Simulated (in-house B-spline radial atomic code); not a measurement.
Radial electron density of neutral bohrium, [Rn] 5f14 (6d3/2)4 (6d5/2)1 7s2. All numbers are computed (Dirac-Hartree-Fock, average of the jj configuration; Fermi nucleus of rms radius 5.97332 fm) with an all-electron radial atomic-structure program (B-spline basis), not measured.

Columns: r (bohr), 4πr²n(r) (electrons per bohr), bar.

```
0.000187    6.649 #
0.000236    9.284 ##
0.000298    12.77 ###
0.000376    17.31 ####
0.000475    23.24 #####
0.000599    30.77 ######
0.000756    40.35 ########
0.000954    52.24 ###########
  0.0012    66.54 ##############
 0.00152    83.98 #################
 0.00192    103.7 #####################
 0.00242    124.8 ##########################
 0.00306    146.4 ##############################
 0.00386    165.5 ##################################
 0.00487    179.4 #####################################
 0.00615    185.3 ######################################
 0.00776    181.9 #####################################
  0.0098    171.2 ###################################
  0.0124    159.9 #################################
  0.0156    157.9 ################################
  0.0197    171.5 ###################################
  0.0249    196.4 ########################################
  0.0314      214 ############################################
  0.0396    207.2 ##########################################
    0.05    184.1 ######################################
  0.0632    178.4 #####################################
  0.0797    203.1 ##########################################
   0.101    214.7 ############################################
   0.127    179.3 #####################################
    0.16    146.4 ##############################
   0.202    160.1 #################################
   0.255      159 #################################
   0.322    105.8 ######################
   0.407    66.76 ##############
   0.514    64.97 #############
   0.649    57.96 ############
   0.819    39.66 ########
    1.03    25.02 #####
     1.3    15.09 ###
    1.65    8.272 ##
    2.08    4.529 #
    2.62    2.548 #
    3.31    1.305 
    4.18   0.5292 
    5.28   0.1516 
    6.66  0.02803 
    8.41 0.002912 
    10.6 0.0001521
```

On this grid the curve has 4 maxima, near 0.00615, 0.0314, 0.101, 0.202 bohr.

The 6d5/2 radial function P(r) = rR(r), positive near the nucleus, with its small component Q(r) (sign convention: Q ≈ (P' + κP/r)/2c):

```json
{"r (bohr)": "0.00487", "P": "0.0007463", "Q": "-9.78e-05"}
{"r (bohr)": "0.00776", "P": "0.002602", "Q": "-0.0003396"}
{"r (bohr)": "0.0124", "P": "0.008606", "Q": "-0.00112"}
{"r (bohr)": "0.0197", "P": "0.02551", "Q": "-0.003319"}
{"r (bohr)": "0.0314", "P": "0.0653", "Q": "-0.008573"}
{"r (bohr)": "0.05", "P": "0.1286", "Q": "-0.01755"}
{"r (bohr)": "0.0797", "P": "0.153", "Q": "-0.0245"}
{"r (bohr)": "0.127", "P": "0.007908", "Q": "-0.01536"}
{"r (bohr)": "0.202", "P": "-0.2079", "Q": "0.00776"}
{"r (bohr)": "0.322", "P": "-0.02474", "Q": "0.01117"}
{"r (bohr)": "0.514", "P": "0.3272", "Q": "-0.005942"}
{"r (bohr)": "0.819", "P": "-0.02569", "Q": "-0.005934"}
{"r (bohr)": "1.3", "P": "-0.6094", "Q": "0.00288"}
{"r (bohr)": "2.08", "P": "-0.6815", "Q": "0.004274"}
{"r (bohr)": "3.31", "P": "-0.3982", "Q": "0.002067"}
{"r (bohr)": "5.28", "P": "-0.1348", "Q": "0.0005599"}
{"r (bohr)": "8.41", "P": "-0.02131", "Q": "7.48e-05"}
```

The run behind this needed 2.4 s of wall time on one thread (processor not recorded).
